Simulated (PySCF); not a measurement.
Cl2H4InN, neutral, multiplicity 1. Atoms are numbered in the order given.

```xyz
8

In     0.5326    -0.0439     0.0000
H      2.2136    -0.3901     0.0000
Cl    -0.5993     0.6941     1.9776
Cl    -0.5993     0.6941    -1.9776
N     -0.7209    -2.0273     0.0000
H     -1.3185    -1.9657     0.8289
H     -0.2510    -2.9343     0.0000
H     -1.3185    -1.9657    -0.8289
```
Charge 0, spin multiplicity 1.

Coordinates come from a B3LYP-D3(BJ)/def2-SVP optimisation. The structure was generated by enumeration; whether it is a known compound was not checked. The def2 effective core potentials stand for the cores of In; spin–orbit coupling is left out.

Level of theory: PySCF with PBE/def2-TZVP.

Atomic charges (e):

```json
[
 {"atom": "In1", "Löwdin": "-0.29", "Mulliken": "0.71"},
 {"atom": "H2", "Löwdin": "___", "Mulliken": "-0.08"},
 {"atom": "Cl3", "Löwdin": "___", "Mulliken": "-0.42"},
 {"atom": "Cl4", "Löwdin": "___", "Mulliken": "-0.42"},
 {"atom": "N5", "Löwdin": "___", "Mulliken": "-0.62"},
 {"atom": "H6", "Löwdin": "0.17", "Mulliken": "0.28"},
 {"atom": "H7", "Löwdin": "0.17", "Mulliken": "0.27"},
 {"atom": "H8", "Löwdin": "0.17", "Mulliken": "0.28"}
]
```

Problem. Some entries are withheld; supply them. (An estimate is asked for; the answer gives what the named calculation found.)

Solution. 
- H2, Löwdin: -0.07
- Cl3, Löwdin: 0.00
- Cl4, Löwdin: 0.00
- N5, Löwdin: -0.16
